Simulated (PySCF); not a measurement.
# Spinor energies of At²⁺ (astatine, charge +2)

Start: [Xe] 4f14 5d10 6s2 6p3; 6p1/2 filled at m_j = -1/2, +1/2; 6p3/2 filled at m_j = +3/2. Calculated with PySCF 2.14 in x2c-TZVPall-2c (11s11p9d3f, 110 functions): generalised Hartree-Fock with the X2C-1e Hamiltonian and a Gaussian nucleus; one run each with spin-orbit coupling (SO) switched off, then screened by Boettger's factors.

```csv
spinor shell,electrons,"ε, spin-free (eV)","ε, screened SO (eV)",weight of nominal j (screened SO),"rms radius, screened SO (bohr)"
1s1/2,2,-96308.3,-96259.4,1.000,0.0172
2s1/2,2,-17641.0,-17625.2,1.000,0.0694
2p1/2,2,-15033.8,-16924.8,1.000,0.0585
2p3/2,4,-15033.8,-14320.6,1.000,0.0672
3s1/2,2,-4395.4,-4389.8,1.000,0.177
3p1/2,2,-3645.1,-4073.7,1.000,0.169
3p3/2,4,-3645.1,-3478.9,1.000,0.186
3d3/2,4,-2898.3,-2970.3,1.000,0.163
3d5/2,6,-2898.3,-2845.6,1.000,0.167
4s1/2,2,-1091.4,-1089.2,1.000,0.386
4p1/2,2,-841.63,-949.49,1.000,0.388
4p3/2,4,-841.63,-798.81,1.000,0.423
4d3/2,4,-556.14,-572.20,1.000,0.429
4d5/2,6,-556.14,-543.31,1.000,0.440
4f5/2,6,-242.85,-245.23,1.000,0.452
5s1/2,2,-231.90,-230.93,1.000,0.843
5p1/2,2,-157.23,-178.71,1.000,0.897
5p3/2,4,-157.23,-147.95,1.000,0.980
5d3/2,4,-68.692,-70.692,0.998,1.18
5d5/2,6,-68.692,-66.209,0.999,1.21
6s1/2,2,-42.388,-42.089,1.000,2.04
6p1/2,2,-28.618,-29.846,0.923,2.36
6p3/2,1,-28.618,-26.553,1.000,2.59
```

Problem. Where does 4f7/2 lie, and what is the 4f spin-orbit splitting (screened SO)?

Solution. At -238.71 eV, 6.519 eV above 4f5/2.

```csv
quantity,spin-free,screened SO
E (hartree),-22848.41948,-22896.96036
M_J,3/2,3/2
⟨J²⟩,3.754,3.769
⟨L²⟩,0.000,1.430
⟨S²⟩,3.754,2.635
```

Each row is a mean over spinors that exchange with the open shell spreads, by up to 4.761 eV (6s1/2).

Breit and QED terms are absent; they matter most for the inner s and p1/2 levels.

Densities and radii are taken from the X2C orbitals without a picture-change correction, which distorts them close to the nucleus.

Without spin-orbit coupling the j labels of p, d and f shells carry no meaning; the spin-free column gives the mean over the occupied spinors of each nl shell.

Run times: of two timed runs behind this, the shorter needed 4 s of wall time and the longer 10 s, on one thread of Intel Xeon 6975P-C. The hosts were shared with other jobs. Work shared with other runs, such as the integrals, isn't counted.
